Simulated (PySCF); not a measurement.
Spinor energies of Hs(99+) (hassium, charge +99)

Start: [He] 2s2 2p5; 2p1/2 filled at m_j = -1/2, +1/2; 2p3/2 filled at m_j = -1/2, +1/2, +3/2. Calculated with PySCF 2.14 in an even-tempered Gaussian basis (16 s from 110 bohr⁻², ratio 2.4; 14 p from 150 bohr⁻², ratio 2.4; 5 d from 490 bohr⁻², ratio 2.6; 4 f from 730 bohr⁻², ratio 2.6): generalised Hartree-Fock with the X2C-1e Hamiltonian and a Gaussian nucleus; one run each with spin-orbit coupling (SO) switched off, then screened by Boettger's factors.

```
spinor shell  electrons  ε, spin-free (eV)  ε, screened SO (eV)  weight of nominal j (screened SO)  rms radius, screened SO (bohr)
       1s1/2          2          -186782.7            -186551.0                              1.000                          0.0116
       2s1/2          2           -46489.7             -46424.2                              1.000                          0.0468
       2p1/2          2           -38635.7             -45630.6                              1.000                          0.0383
       2p3/2          3           -38635.7             -36517.8                              1.000                          0.0495
```

```tsv
quantity	spin-free	screened SO
E (hartree)	-25198.57715	-25487.08750
M_J	3/2	3/2
⟨J²⟩	3.750	3.750
⟨L²⟩	2.000	2.166
⟨S²⟩	0.750	0.917
```

Each row is a mean over spinors that exchange with the open shell spreads, by up to 109.13 eV (2s1/2).

Breit and QED terms are absent; they matter most for the inner s and p1/2 levels.

Densities and radii are taken from the X2C orbitals without a picture-change correction, which distorts them close to the nucleus.

Without spin-orbit coupling the j labels of p, d and f shells carry no meaning; the spin-free column gives the mean over the occupied spinors of each nl shell.

Timing: the PySCF run behind this needed 5.3 s of wall time on one thread of Arm Neoverse V1. The host was shared with other jobs. Work shared with other runs, such as the integrals, isn't counted.
